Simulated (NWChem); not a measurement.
```csv
,SMILES,formula,geometry optimised at
A,F[Si]S,"SiHSF, singlet",PBE-D3(BJ)/def2-SVP
B,[OH][Pb][F],"PbHOF, singlet",PBE0/def2-SVP
C,[F][Ti]([F])([F])[I],TiIF3,PBE-D3(BJ)/def2-SVP
D,COB(O)Cl,CH4BClO2,PBE0/def2-SVP
```

Q: Rank by dipole moment, lowest first, as NWChem gives it at TPSS/def2-SVP; def2 core potentials past Kr. Flexible species stand in one conformer each, which need not be the lowest.

A: C (0.21 D), A (1.68 D), D (2.02 D), B (2.46 D)
